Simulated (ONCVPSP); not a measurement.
## U, ONCV: configuration errors across variants

U, optimised norm-conserving Vanderbilt (ONCV), made with ONCVPSP 4.0.1 (PBE, scalar-relativistic). Core [Xe] 4f14 5d10, reference 5f3 6s2 6p6 6d1 7s1.5 (charge +0.5). Waves: 6s+7s: rc 2.05 bohr, ncon 5, nbas 10, qcut 4.5 1/bohr, 2 projectors; 6p: rc 3.10 bohr, ncon 4, nbas 7, qcut 3.7 1/bohr, 2 projectors, debl 1.5 Ha; 6d: rc 4.00 bohr, ncon 3, nbas 7, qcut 3.8 1/bohr, 3 projectors, debl 2.8 Ha; 5f: rc 2.05 bohr, ncon 4, nbas 9, qcut 9.1 1/bohr, 2 projectors, debl 0.9 Ha. Local part: polynomial inside 1.95 bohr (lpopt 1, dvloc0 1 Ha). Core correction: polynomial model core, fcfact 0.55.

All-electron excitation energies from the reference (eV): (1) 5f3 6s2 6p6 6d1 7s2 -2.721; (2) 5f3 6s2 6p6 6d1 7s1 3.986; (3) 5f3 6s2 6p6 6d1 7s0 16.034; (4) 5f4 6s2 6p6 6d0 7s2 -2.834.

Errors AE − PS in meV (a dash: test not solved or not reliable):

| change | (1) | (2) | (3) | (4) | bound ghosts | GHOST(+) flags above zero |
| --- | --- | --- | --- | --- | --- | --- |
| base | +1.6 | -2.3 | -11 | -41 | none | s |
| f: rc 1.46; local potential polynomial inside 1.46 bohr (lpopt 1, dvloc0 1 Ha) | +1.7 | -2.2 | -9.9 | – | none | s, d |
| f: rc 1.68; local potential polynomial inside 1.68 bohr (lpopt 1, dvloc0 1 Ha) | +1.6 | -2.2 | -10 | – | none | s, d |
| f: rc 2.08 | +1.6 | -2.3 | -11 | -39 | none | s |
| f: rc 2.28 | +1.6 | -2.3 | -11 | -19 | none | s |
| f: rc 2.48 | +1.6 | -2.3 | -11 | – | none | s |
| f: rc 2.68 | +1.6 | -2.3 | -11 | – | none | s |
| f: rc 2.96 | +1.6 | -2.3 | -11 | – | none | s |

**Question.** Give the same row for: f: rc 1.92; local potential polynomial inside 1.92 bohr (lpopt 1, dvloc0 1 Ha).

**Answer.** +1.6, -2.3, -11, -52; bound ghosts: none; GHOST(+) flags above zero: s.

Run times: 9 timed runs behind this took 9.4 to 9.7 s of wall time each (median 9.5 s), on one thread (processor not recorded).
